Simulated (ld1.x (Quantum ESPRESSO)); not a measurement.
Cr (Z = 24) TM: all-electron and pseudo phase curves

```
Element                 : chromium
Generator               : ld1.x (Quantum ESPRESSO) 7.5
Type                    : norm-conserving Troullier–Martins (Kleinman–Bylander form)
Functional              : PBEsol
Relativity              : scalar-relativistic
Frozen core             : [Ar]
Valence charge          : 6
Reference configuration : 3d5 4s0.75 4p0.25
Partial waves           : 4s (bound): rc 2.50 bohr; 3d (bound): rc 1.30 bohr; 4p (bound): rc 4.00 bohr
Local potential         : the p channel
Core correction         : Bessel-smoothed model core inside 1.25 bohr
```

The phase is arctan(r·u′/u) with u = r·R(r), unwrapped; energies in Ry, scanned from -2 to 5 Ry. A pole is an energy at which the radial function vanishes at the test radius. The pseudo phase is shifted by a multiple of π to meet the all-electron one at the reference energy, and phase errors are pseudo minus all-electron; the curves can meet again beyond the range given. Levels narrower than the energy grid can be missing from the lists of poles.

**Question.** For each channel, where are the poles, and over which energies does the pseudopotential scatter like the atom?

**Answer.**

```csv
channel,radius (bohr),reference energy (Ry),"poles, all-electron","poles, pseudo",unbroken range about the reference energy with phases within 0.05 rad,phase error 1 Ry above the reference energy (rad)
s,4.33,-0.31,"-0.03, 2.46","-0.03, 2.97",below 0.6,+0.062
p,4.33,-0.09,"0.45, 3.02","0.44, 2.62",below 1.0,-0.029
d,4.33,-0.24,"-0.21, 1.35, 4.02","-0.21, 1.60",below 0.2,+0.156
```

Note: ghost state, extra bound levels that the all-electron valence spectrum of the same l lacks: s at -41.3 eV. A true bound ghost makes a file unfit for plane-wave use.

Phases in the p channel:

| E (Ry) | all-electron | pseudo |
| --- | --- | --- |
| -2.00 | 1.398 | 1.398 |
| -1.76 | 1.385 | 1.385 |
| -1.52 | 1.369 | 1.368 |
| -1.28 | 1.347 | 1.346 |
| -1.04 | 1.315 | 1.315 |
| -0.80 | 1.266 | 1.265 |
| -0.56 | 1.174 | 1.173 |
| -0.32 | 0.925 | 0.923 |
| -0.08 | -0.313 | -0.313 |
| 0.16 | -1.324 | -1.326 |
| 0.40 | -1.545 | -1.551 |
| 0.64 | -1.654 | -1.665 |
| 0.88 | -1.750 | -1.775 |
| 1.12 | -1.885 | -1.965 |
| 1.36 | -2.216 | -2.668 |
| 1.60 | -3.458 | -4.118 |
| 1.84 | -4.283 | -4.471 |
| 2.08 | -4.497 | -4.591 |
| 2.32 | -4.590 | -4.657 |
| 2.56 | -4.645 | -4.702 |
| 2.80 | -4.683 | -4.741 |
| 3.04 | -4.715 | -4.779 |
| 3.28 | -4.743 | -4.826 |
| 3.52 | -4.771 | -4.896 |
| 3.76 | -4.804 | -5.044 |
| 4.00 | -4.847 | -5.638 |
| 4.24 | -4.914 | -7.226 |
| 4.48 | -5.049 | -7.592 |
| 4.72 | -5.503 | -7.704 |
| 4.96 | -6.992 | -7.760 |

Run time: the run behind this took 1.1 s of wall time on one thread (processor not recorded).
